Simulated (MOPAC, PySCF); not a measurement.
C3H8S, SMILES `CC(S)C` (C–C–S–H torsion 64°), neutral singlet in the gas phase. 

Cartesian coordinates (Å):
SMILES: CC(C)S
```xyz
12

C     -1.3180    -0.1193     0.1937
C      0.0039     0.0626    -0.5430
C      1.1593    -0.6450     0.1550
S      0.3754     1.8368    -0.8561
H     -1.2592     0.3049     1.1986
H     -1.5544    -1.1823     0.2927
H     -2.1355     0.3711    -0.3329
H     -0.0960    -0.3333    -1.5570
H      1.3078    -0.2401     1.1586
H      2.0895    -0.5253    -0.3988
H      0.9467    -1.7130     0.2534
H      0.4728     2.2000     0.4349
```
Charge 0, spin multiplicity 1.

All levels are single points at this geometry (B3LYP-D3(BJ)/def2-TZVP); Pople sets use spherical d functions. Orbital energies aren't observables, and empty levels follow the basis.

B3LYP/3-21G in PySCF gives dipole (D) = 2.10.

Problem. Estimate the dipole (D) from each of these levels: B3LYP-D3(BJ)/def2-TZVP in PySCF; PBE-D3(BJ)/def2-TZVP in PySCF; HF/STO-3G in PySCF; PM3 in MOPAC; PM6 in MOPAC.

Solution. 
```json
[
 {"level": "B3LYP-D3(BJ)/def2-TZVP in PySCF", "dipole (D)": "1.65"},
 {"level": "PBE-D3(BJ)/def2-TZVP in PySCF", "dipole (D)": "1.65"},
 {"level": "HF/STO-3G in PySCF", "dipole (D)": "1.03"},
 {"level": "PM3 in MOPAC", "dipole (D)": "2.10"},
 {"level": "PM6 in MOPAC", "dipole (D)": "2.13"}
]
```
